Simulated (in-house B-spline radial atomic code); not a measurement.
Levels of two electrons outside the bare core along the 2-electron series, above the ground level 1s2 J0; labels give the leading configuration and J, and a prime marks the next level of the same label. Computed with a B-spline radial code for spherical atoms: configuration interaction with many-body perturbation theory for the core, Breit and QED.

| ion | Z | first ionisation energy (eV) | excitation of 1s3p J1 (eV) | core correlation Breit and QED part of 1s3p J1 (eV) | excitation of 1s2p J1' (eV) | core correlation Breit and QED part of 1s2p J1' (eV) | excitation of 1s3s J1 (eV) | core correlation Breit and QED part of 1s3s J1 (eV) | excitation of 1s2s J1 (eV) | core correlation Breit and QED part of 1s2s J1 (eV) |
| --- | --- | --- | --- | --- | --- | --- | --- | --- | --- | --- |
| Cn110+ | 112 | 210882.2 | 187492 | -1209.74 | 167154 | -1158.26 | 187502 | -1188.55 | 154875 | -1105.14 |
| Fl112+ | 114 | ? | ? | ? | ? | ? | ? | ? | ? | ? |
| Mc113+ | 115 | 226411.9 | 201273 | -1337.51 | 180171 | -1281.9 | 201313 | -1314.15 | 165976 | -1220.27 |
| Lv114+ | 116 | ? | ? | ? | ? | ? | ? | ? | ? | ? |
| Ts115+ | 117 | 237397.3 | 211016 | -1429.21 | 189437 | -1370.7 | 211083 | -1404.27 | 173800 | -1302.86 |
| Og116+ | 118 | 243098.6 | 216070 | -1477.09 | 194264 | -1417.08 | 216154 | -1451.31 | 177852 | -1345.99 |

Question: Fill in the row of Fl112+.

Answer: first ionisation energy (eV): 221109.2; excitation of 1s3p J1 (eV): 196568; core correlation Breit and QED part of 1s3p J1 (eV): -1293.74; excitation of 1s2p J1' (eV): 175715; core correlation Breit and QED part of 1s2p J1' (eV): -1239.53; excitation of 1s3s J1 (eV): 196597; core correlation Breit and QED part of 1s3s J1 (eV): -1271.12; excitation of 1s2s J1 (eV): 162190; core correlation Breit and QED part of 1s2s J1 (eV): -1180.82.

Question: Fill in the row of Lv114+.

Answer: first ionisation energy (eV): 231835.2; excitation of 1s3p J1 (eV): 206083; core correlation Breit and QED part of 1s3p J1 (eV): -1382.73; excitation of 1s2p J1' (eV): 184739; core correlation Breit and QED part of 1s2p J1' (eV): -1325.68; excitation of 1s3s J1 (eV): 206136; core correlation Breit and QED part of 1s3s J1 (eV): -1358.59; excitation of 1s2s J1 (eV): 169841; core correlation Breit and QED part of 1s2s J1 (eV): -1260.99.

Timing: 6 timed runs behind this needed 26 s to 2.2 min of wall time each (median 62 s), on one thread (processor not recorded).
